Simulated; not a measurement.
Program: an electronic-structure code.

Input file:

```yaml
crystal:
  lattice:
    - [7.67918, 0.0, 0.0]
    - [3.83959, 6.650365, 0.0]
    - [0.0, 0.0, 20.578765]
  atoms:
    - { symbol: H, position: [0.1666667, 0.1666667, 0.0485938] }
    - { symbol: H, position: [0.6666667, 0.1666667, 0.0485938] }
    - { symbol: H, position: [0.1666667, 0.6666667, 0.0485938] }
    - { symbol: H, position: [0.6666667, 0.6666667, 0.0485938] }
    - { symbol: Si, position: [0.1666667, 0.1666667, 0.1214845] }
    - { symbol: Si, position: [0.6666667, 0.1666667, 0.1214845] }
    - { symbol: Si, position: [0.1666667, 0.6666667, 0.1214845] }
    - { symbol: Si, position: [0.6666667, 0.6666667, 0.1214845] }
    - { symbol: Si, position: [-0.1666911, 0.3332559, 0.15871563] }
    - { symbol: Si, position: [0.33325059, 0.33324571, 0.15872571] }
    - { symbol: Si, position: [-0.16667552, 0.83332346, 0.15865592] }
    - { symbol: Si, position: [0.33326277, 0.83330169, 0.15871353] }
    - { symbol: Si, position: [-0.16728548, 0.33288127, 0.27346257] }
    - { symbol: Si, position: [0.33273675, 0.33274534, 0.27347136] }
    - { symbol: Si, position: [-0.16733448, 0.83268107, 0.27336323] }
    - { symbol: Si, position: [0.33287389, 0.83272579, 0.27345832] }
    - { symbol: Si, position: [-0.00064366, -0.00063531, 0.31095991] }
    - { symbol: Si, position: [0.49948027, -0.00059938, 0.31116057] }
    - { symbol: Si, position: [-0.00061249, 0.49949702, 0.3111614] }
    - { symbol: Si, position: [0.49935006, 0.49936764, 0.31115139] }
    - { symbol: Cl, position: [0.49947725, -0.0014959, 0.41206547] }
    - { symbol: Cl, position: [-0.00144953, 0.49943868, 0.41206699] }
    - { symbol: Cl, position: [0.49873771, 0.49871589, 0.41205424] }
    - { symbol: Cl, position: [-0.0004381, -0.00049577, 0.41183769] }
basis:
  ecutwfc: 420.0
kpoints:
  mp_grid: { grid: [2, 2, 1] }
hamiltonian:
  xc: pbe
  pseudopotentials: { kind: paw, paw: { folder: soft_1 } }
scf:
  occupations: { method: fermi_dirac, width: 0.05 }
  lower_state_search: "off"
neb:
  images: 5
  f_tol: 0.05
  initial_path: linear
  max_iterations: 30
  constraints: [{ sites: [0, 1, 2, 3, 4, 5, 6, 7] }]
  final_atoms:
    - { symbol: H, position: [0.1666667, 0.1666667, 0.0485938] }
    - { symbol: H, position: [0.6666667, 0.1666667, 0.0485938] }
    - { symbol: H, position: [0.1666667, 0.6666667, 0.0485938] }
    - { symbol: H, position: [0.6666667, 0.6666667, 0.0485938] }
    - { symbol: Si, position: [0.1666667, 0.1666667, 0.1214845] }
    - { symbol: Si, position: [0.6666667, 0.1666667, 0.1214845] }
    - { symbol: Si, position: [0.1666667, 0.6666667, 0.1214845] }
    - { symbol: Si, position: [0.6666667, 0.6666667, 0.1214845] }
    - { symbol: Si, position: [-0.16674943, 0.33324571, 0.15872571] }
    - { symbol: Si, position: [0.33330888, 0.3332559, 0.15871563] }
    - { symbol: Si, position: [-0.16673725, 0.83330169, 0.15871353] }
    - { symbol: Si, position: [0.33332446, 0.83332346, 0.15865592] }
    - { symbol: Si, position: [-0.16726327, 0.33274534, 0.27347136] }
    - { symbol: Si, position: [0.3327145, 0.33288127, 0.27346257] }
    - { symbol: Si, position: [-0.16712613, 0.83272579, 0.27345832] }
    - { symbol: Si, position: [0.3326655, 0.83268107, 0.27336323] }
    - { symbol: Si, position: [-0.00051975, -0.00059938, 0.31116057] }
    - { symbol: Si, position: [0.49935632, -0.00063531, 0.31095991] }
    - { symbol: Si, position: [-0.00064996, 0.49936764, 0.31115139] }
    - { symbol: Si, position: [0.49938749, 0.49949702, 0.3111614] }
    - { symbol: Cl, position: [0.99873769, -0.50128411, 0.41205424] }
    - { symbol: Cl, position: [-0.00126231, 0.49871589, 0.41205424] }
    - { symbol: Cl, position: [0.49855045, 0.49943868, 0.41206699] }
    - { symbol: Cl, position: [0.49956188, -0.00049577, 0.41183769] }
  order_check: true
```

Launched with:

```bash
$ dft run input.yaml --threads 2 --pin off --max-ram 5120MiB --backend cpu --events-out ev --progress --plain --runs-dir out
```

What happens?

The input was rejected before any iteration.

```
Error: invalid value for `neb.final_atoms`: atoms 20 and 21 coincide, 0.00e0 Å apart — within crystal.symmetry.tolerance (1e-5 of a cell vector) on every axis, the bar that crystal.atoms meet: set the two apart
```
